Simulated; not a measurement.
A set of 12 reactions (ligand exchange), with CCSD(T)/CBS values in kJ/mol:

```tsv
reaction	ΔE
`C[B](Cl)[GeH3]` + NH₃ → `CB(N)Cl` + GeH₄	-135.7
`NBBF` + H–F → `FBBF` + NH₃	11.8
`C=N[Si](O)(F)Cl` + HBr → `O[Si](F)(Cl)Br` + `C=N`	-37.0
`[F][Sn][O][SiH3]` + `N=C=C(O)F` → `OC(F)=C=N[SiH3]` + `[OH][Sn][F]`	63.4
`[CH3][Zn][CH2][CH2][GeH3]` + H–F → `[CH3][Zn][F]` + `C[CH2][GeH3]`	-115.5
`S[SiH2]BCCl` + `OCS` → `OCS[SiH2]S` + `BCCl`	-72.6
`[NH2][Al]([F])[Cl]` + H₂Se → `[F][Al]([Cl])[SeH]` + NH₃	-26.2
`C=C[Si](F)(F)[SiH3]` + `[OH][Ga]([OH])[SH]` → `[OH][Ga]([SH])[O][SiH3]` + `C=C[SiH](F)F`	-110.7
`FCB(Cl)O[SiH3]` + `[CH3][Ge][OH]` → `[CH3][Ge][O][SiH3]` + `OB(Cl)CF`	1.3
`C[CH2][Al]([OH])[SH]` + NH₃ → `[NH2][Al]([OH])[SH]` + `CC`	-95.6
`[F][GeH]([Cl])[GeH3]` + HCl → `[Cl][GeH]([Cl])[GeH3]` + H–F	-18.5
`CB(O)[SeH]` + H₂Se → `CB([SeH])[SeH]` + H₂O	44.0
```

Program: an electronic-structure code. Geometries: PBE0-D4/def2-TZVP. ΔE: electronic, gas phase. CCSD(T)/CBS is the MP2 limit (def2-TZVPP, def2-QZVPP) plus CCSD(T) − MP2 in def2-TZVPP, frozen cores. This one scheme is used for every species. DFT in def2-TZVPP. B3LYP here is the variant with VWN-RPA as its local correlation; programs differ in this. Elements past krypton have def2 core potentials. For Br, Ga, Ge, Se, Sn outer-core shells are correlated without core-valence functions, which leaves a few kJ/mol of doubt a bond. Scalar relativity is left out up to krypton. One conformer a species, not always the lowest. Close contacts that the SMILES don't draw, and that count in the energies: Cl···B 2.14 Å in `S[SiH2]BCCl`.

**Question.** Give the mean, mean absolute and largest difference (level minus CCSD(T)/CBS, kJ/mol) for: PBE-D4, B3LYP-D4, ωB97X-V, ωB97M-V, B2PLYP, PBE, B3LYP, HF/def2-TZVPP, MP2/def2-TZVPP, CCSD(T)/def2-TZVPP, HF/def2-QZVPP, MP2/def2-QZVPP, SCS-MP2/def2-QZVPP, MP2/CBS(def2). (An estimate is asked.)

**Answer.** The program gave:
```json
{"level": "PBE-D4", "mean": "3.8", "mean absolute": "6.2", "largest": "30.9"}
{"level": "B3LYP-D4", "mean": "0.4", "mean absolute": "5.3", "largest": "12.6"}
{"level": "ωB97X-V", "mean": "0.7", "mean absolute": "5.3", "largest": "13.9"}
{"level": "ωB97M-V", "mean": "0.8", "mean absolute": "4.0", "largest": "14.7"}
{"level": "B2PLYP", "mean": "-1.0", "mean absolute": "6.4", "largest": "13.5"}
{"level": "PBE", "mean": "3.2", "mean absolute": "6.7", "largest": "30.4"}
{"level": "B3LYP", "mean": "-0.4", "mean absolute": "8.7", "largest": "21.0"}
{"level": "HF/def2-TZVPP", "mean": "-7.1", "mean absolute": "18.5", "largest": "-36.3"}
{"level": "MP2/def2-TZVPP", "mean": "-1.3", "mean absolute": "3.2", "largest": "-9.3"}
{"level": "CCSD(T)/def2-TZVPP", "mean": "1.6", "mean absolute": "3.1", "largest": "5.9"}
{"level": "HF/def2-QZVPP", "mean": "-7.6", "mean absolute": "19.7", "largest": "-41.5"}
{"level": "MP2/def2-QZVPP", "mean": "-2.4", "mean absolute": "3.4", "largest": "-9.0"}
{"level": "SCS-MP2/def2-QZVPP", "mean": "-2.7", "mean absolute": "4.3", "largest": "-13.2"}
{"level": "MP2/CBS(def2)", "mean": "-2.9", "mean absolute": "4.2", "largest": "-8.9"}
```

The largest T1 diagnostic in the set is 0.018, for `[OH][Sn][F]` (customary mark 0.02).

CCSD(T)/CBS is a level of theory with its own doubt, and the functionals carry their triple-zeta basis error, so these figures describe this set and don't rank the functionals.

Wall-clock times of runs on species here (2 to 15 atoms): PBE-D4/def2-TZVPP single point (42 runs), 0.2 to 12 s each on 2 to 4 threads, plus one NVIDIA H100 GPU for 3 of the runs; B3LYP-D4/def2-TZVPP single point (42 runs), 0.25 to 15 s each on 2 to 4 threads, plus one NVIDIA H100 GPU for 3 of the runs; B97M-V/def2-TZVPP single point (35 runs), 0.45 to 15 s each on 2 to 4 threads, plus one NVIDIA H100 GPU for 2 of the runs; CCSD(T)/def2-TZVPP single point (40 runs), 0.25 s to 4.7 min each on 2 to 4 threads, plus one NVIDIA H100 GPU for 8 of the runs; MP2/def2-QZVPP single point (25 runs), 3.4 to 32 s each on 2 to 4 threads, plus one NVIDIA H100 GPU for 4 of the runs; PBE0-D4/def2-TZVP vibrational analysis (34 runs), 0.8 s to 7.9 min each on 2 to 4 threads, plus one NVIDIA H100 GPU for 2 of the runs. They ran on various AMD EPYC, Arm Neoverse and Intel Xeon processors (where recorded). Some hosts and some GPUs were shared with other jobs. The program was a development build.
